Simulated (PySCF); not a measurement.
C6H6O, SMILES C1C(=C=C)C=CO1. Atoms are numbered in the order given.

```xyz
13

C      0.0093    -2.9739     0.0000
C      0.0410    -1.6650     0.0000
C      0.0606    -0.3471     0.0000
C      1.2052     0.5694     0.0000
C      0.7140     1.8244     0.0000
O     -0.6378     1.9118     0.0000
C     -1.1630     0.5707     0.0000
H     -0.0027    -3.5530    -0.9332
H     -0.0027    -3.5530     0.9332
H      2.2520     0.2778     0.0000
H      1.2382     2.7804     0.0000
H     -1.7925     0.4408     0.8953
H     -1.7925     0.4408    -0.8953
```

Geometry: B3LYP-D3(BJ)/def2-SVP. This is a generated structure with no PubChem entry under its InChIKey; it may be hypothetical. Other conformers were not sampled.

Two levels are set side by side: PBE/pcSseg-1 (PySCF) and B3LYP/pcSseg-1 (PySCF). GIAO shifts against H2O (¹⁷O), TMS (¹H), TMS (¹³C) at the same level; non-relativistic, no solvent, atoms listed together averaged. Differences are taken from unrounded values.

```csv
quantity,B3LYP
δ(¹³C) of C1 (ppm),87.5
δ(¹³C) of C2 (ppm),219.6
δ(¹³C) of C3 (ppm),115.6
δ(¹³C) of C4 (ppm),108.9
δ(¹³C) of C5 (ppm),160.9
δ(¹⁷O) of O6 (ppm),154.9
δ(¹³C) of C7 (ppm),78.0
"δ(¹H) of H8, H9 (ppm)",5.65
δ(¹H) of H10 (ppm),5.63
δ(¹H) of H11 (ppm),6.61
"δ(¹H) of H12, H13 (ppm)",5.18
```

Problem. What does PBE give, and how far is it from B3LYP? (An estimate is asked for; the answer gives what the named calculation found.)

Solution. 
| quantity | PBE | PBE minus B3LYP |
|---|---|---|
| δ(¹³C) of C1 (ppm) | 86.7 | -0.8 |
| δ(¹³C) of C2 (ppm) | 214.2 | -5.4 |
| δ(¹³C) of C3 (ppm) | 114.1 | -1.5 |
| δ(¹³C) of C4 (ppm) | 106.8 | -2.1 |
| δ(¹³C) of C5 (ppm) | 156.3 | -4.6 |
| δ(¹⁷O) of O6 (ppm) | 170.7 | 15.8 |
| δ(¹³C) of C7 (ppm) | 79.6 | 1.6 |
| δ(¹H) of H8, H9 (ppm) | 5.72 | 0.06 |
| δ(¹H) of H10 (ppm) | 5.60 | -0.03 |
| δ(¹H) of H11 (ppm) | 6.53 | -0.08 |
| δ(¹H) of H12, H13 (ppm) | 5.27 | 0.09 |

Rough cost on one machine, each run with all the roots and properties that it gave: B3LYP against PBE within a factor of 2.
